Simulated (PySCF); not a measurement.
# Ac⁷⁴⁺: ionisation energy

Ac⁷⁴⁺ [Ne] 3s2 3p3 (4S) → Ac⁷⁵⁺ [Ne] 3s2 3p2 (3P), as a difference of total energies. Calculation: PySCF 2.14, in an even-tempered Gaussian basis (17 s from 25 bohr⁻², ratio 2.5; 12 p from 33 bohr⁻², ratio 2.5; 4 d from 120 bohr⁻², ratio 2.7; 4 f from 190 bohr⁻², ratio 2.7); scalar relativity by spin-free X2C-1e. Correlated levels: outer shells: 1s2 frozen; virtual orbitals above 40 to 60 times the deepest correlated orbital energy dropped. The calculations carry no spin-orbit coupling.

| method | ionisation energy (eV) |
| --- | --- |
| UHF | 9734.7 |
| LDA | 9733.2 |
| PBE | 9735.0 |
| r2SCAN | 9737.1 |
| MN15 | 9742.0 |
| BLYP | 9735.6 |
| MP2 (outer shells) | 9735.6 |

Q: Estimate what PBE0 gives.

A: 9735.3 eV, closest to MP2 (outer shells) among the rows shown.

Q: Estimate what SCS-MP2 (outer shells) gives.

A: 9735.3 eV, closest to PBE among the rows shown.

Spin-orbit coupling is strong in these open shells (close to jj coupling). The scalar numbers leave it out and a first-order estimate fails, so it can dominate the gap to the real levels.

The ground level that NIST lists for one species does not belong to the high-spin term computed here, so part of any gap is the choice of state.

Breit and QED terms and the two-electron picture change are absent.

For comparison: 9440 ± 90 eV (theoretical estimate listed by NIST; NIST Atomic Spectra Database, ionization energies).
